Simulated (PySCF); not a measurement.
**Lr: excitation energy**

Lr [Rn] 5f14 7s2 7p1 (2P) → Lr [Rn] 5f14 6d1 7s1 7p1 (high-spin determinant), as a difference of total energies. All numbers are calculated (PySCF 2.14, the spin-free X2C one-electron Hamiltonian (Gaussian nucleus), in cc-pVDZ-X2C (9s8p6d4f1g, 100 functions)). Correlated levels: valence: [Xe] 4f14 5d10 frozen; valence and next inner shell: [Kr] 4d10 4f14 frozen. The calculations carry no spin-orbit coupling.

```json
{"method": "UHF", "excitation energy (cm⁻¹)": "17538"}
{"method": "LDA", "excitation energy (cm⁻¹)": "22337"}
{"method": "PBE", "excitation energy (cm⁻¹)": "21649"}
{"method": "PBE0", "excitation energy (cm⁻¹)": "20946"}
{"method": "r2SCAN", "excitation energy (cm⁻¹)": "18301"}
{"method": "PBEsol", "excitation energy (cm⁻¹)": "21089"}
{"method": "B2PLYP", "excitation energy (cm⁻¹)": "24006"}
{"method": "M06-L", "excitation energy (cm⁻¹)": "24666"}
{"method": "MP2 (valence)", "excitation energy (cm⁻¹)": "24274"}
{"method": "SCS-MP2 (valence)", "excitation energy (cm⁻¹)": "25491"}
{"method": "MP2 (valence and next inner shell)", "excitation energy (cm⁻¹)": "24372"}
{"method": "SCS-MP2 (valence and next inner shell)", "excitation energy (cm⁻¹)": "25578"}
```

A first-order spin-orbit estimate (lowest level to lowest level, LS coupling) adds -0.202 eV.

One determinant can mix LS terms or lose the atom's symmetry, so its energy needn't be that of a pure term.
